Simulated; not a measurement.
Reaction (formal exchange of groups at a C–C bond): `O=CCC(=O)C(F)(F)F` + `O=Cc1ccccc1` → `O=C(CC(=O)C(F)(F)F)c1ccccc1` + `C=O`

Program: an electronic-structure code. Geometries: PBE0-D4/def2-TZVP. ΔE: electronic, gas phase. CCSD(T)/CBS is the MP2 limit (def2-TZVPP, def2-QZVPP) plus CCSD(T) − MP2 in def2-TZVPP, frozen cores. This one scheme is used for every species. Functionals use def2-TZVPP. B3LYP here is the variant with VWN-RPA as its local correlation; programs differ in this. HSE06 is defined as in plane-wave codes. One conformer a species, not always the lowest.

```csv
level,ΔE (kJ/mol),difference from CCSD(T)/CBS
LDA (SPW92),12.1,7.2
PBE-D4,12.4,7.5
revPBE-D4,9.9,5.0
BLYP-D4,11.0,6.1
r2SCAN-D4,11.2,6.3
B97M-V,10.4,5.5
PBE0-D4,10.2,5.3
B3LYP-D4,9.9,5.0
r2SCAN0-D4,9.7,4.8
HSE06-D4,10.5,5.6
BHLYP-D4,8.6,3.7
CAM-B3LYP-D4,9.2,4.3
ωB97X-V,7.6,2.7
ωB97M-V,7.2,2.3
B2PLYP,12.1,7.2
PBE,17.9,13.0
revPBE,21.1,16.2
BLYP,20.8,15.9
r2SCAN,13.8,8.9
PBE0,15.3,10.4
B3LYP,17.9,13.0
r2SCANh,13.2,8.3
r2SCAN0,12.5,7.6
HSE06,15.5,10.6
BHLYP,15.0,10.1
HF/def2-SVP,15.0,10.1
MP2/def2-SVP,2.9,-2.0
CCSD/def2-SVP,5.0,0.1
CCSD(T)/def2-SVP,3.2,-1.7
HF/def2-TZVPP,16.1,11.2
MP2/def2-TZVPP,3.1,-1.8
SCS-MP2/def2-TZVPP,5.1,0.2
CCSD/def2-TZVPP,6.0,1.1
CCSD(T)/def2-TZVPP,3.9,-1.0
HF/def2-QZVPP,16.1,11.2
MP2/def2-QZVPP,3.7,-1.2
SCS-MP2/def2-QZVPP,5.7,0.8
HF/CBS(def2),16.1,11.2
MP2/CBS(def2),4.1,-0.8
CCSD/CBS(def2),7.0,2.1
CCSD(T)/CBS,4.9,0
```

Largest T1 diagnostic among the species: 0.015.

The D4 term adds −7.9 kJ/mol with B3LYP and −5.2 kJ/mol with PBE0; it sums over pairs of atoms, weighted by their polarisabilities, and B3LYP, whose exchange is more repulsive, gets the larger term. Leaving LDA and LC-ωPBE aside and taking each functional with its dispersion term where it has one, the values spread over 5.2 kJ/mol, from ωB97M-V to PBE-D4. LDA lies −5.9 kJ/mol from PBE without D4. From BLYP to BHLYP (50 % exact exchange), in def2-TZVPP and without D4, ΔE moves by −5.8 kJ/mol.

CCSD(T)/CBS has its own doubt, a few kJ/mol and more with outer-core shells, so smaller differences from it don't rank the levels.

Wall times of runs on species here (4 to 22 atoms): HSE06-D4/def2-TZVPP single point, 0.45 s on 2 threads; CCSD(T)/def2-QZVPP single point, 7 s on 2 threads; B97M-V/def2-TZVPP single point (4 runs), 1.1 to 14 s each on 2 to 11 threads, plus one NVIDIA H100 GPU for 3 of the runs; PBE0-D4/def2-TZVP vibrational analysis (2 runs), 4 s to 2 min each on 2 threads, plus one NVIDIA H100 GPU for one of the runs. The processor was AMD EPYC 7R13 (where recorded). Some hosts and some GPUs were shared, so the times are rough. The program was a development build.
